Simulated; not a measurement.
Reactions of `CCCCl`.

Isolated molecules relaxed with PBE0-D4/def2-TZVP; ΔE leaves out vibrations. CCSD(T)/CBS adds triple-zeta CCSD(T) − MP2 to the extrapolated MP2 energy (def2 sets, frozen cores). This one scheme is used for every species. Functionals use def2-TZVPP. B3LYP here is the variant with VWN-RPA as its local correlation; programs differ in this. Each species was taken in one conformer, which may not be the lowest.

```tsv
reaction	B2PLYP (eV)	r2SCAN-D4 (eV)	PBE0-D4 (eV)	B3LYP-D4 (eV)	CCSD(T)/CBS(def2) (eV)
`CCCCl` + `[OH][AlH2]` → `[AlH2][O]CCCl` + CH₄	0.38	0.38	0.41	0.35	0.45
`CCCCl` + `CNBCl` → `CCN(C)BCl` + `CCl`	0.29	0.29	0.28	0.26	0.27
`CCCCl` + H₂ → `CCl` + `CC`	-0.60	-0.51	-0.53	-0.55	-0.50
`CCCCl` + `[NH2][AlH][CH2][SiH3]` → `C[CH]([SiH3])[AlH][NH2]` + `CCCl`	0.25	0.24	0.23	0.22	0.24
`CCCCl` + `N[SiH3]` → `N[SiH2]CCl` + `CC`	-0.32	-0.34	-0.33	-0.34	-0.31
`CCCCl` + `C=CCC` → `C=C(CC)CC` + `CCl`	0.02	-0.01	-0.02	-0.01	-0.01
`CCCCl` + `[BH2][AlH2]` → `CCC[BH][AlH2]` + HCl	-0.54	-0.62	-0.63	-0.58	-0.59
`CCCCl` + `CC#CO` → `CC#COC` + `CCCl`	0.37	0.40	0.43	0.36	0.45
`CCCCl` + CH₃SH → `CCCSC` + HCl	-0.11	-0.15	-0.17	-0.14	-0.17
`CCCCl` + BH₃ → `BCCCl` + CH₄	-0.57	-0.63	-0.60	-0.58	-0.55
```

Largest T1 diagnostic: 0.012, for `[OH][AlH2]`.

Wall-clock times of runs on species here: PBE0-D4/def2-TZVP vibrational analysis (21 runs), 0.15 s to 4.7 min each. They ran on 2 to 4 threads of various AMD EPYC, Arm Neoverse and Intel Xeon processors (where recorded). Some shared hosts; development build.
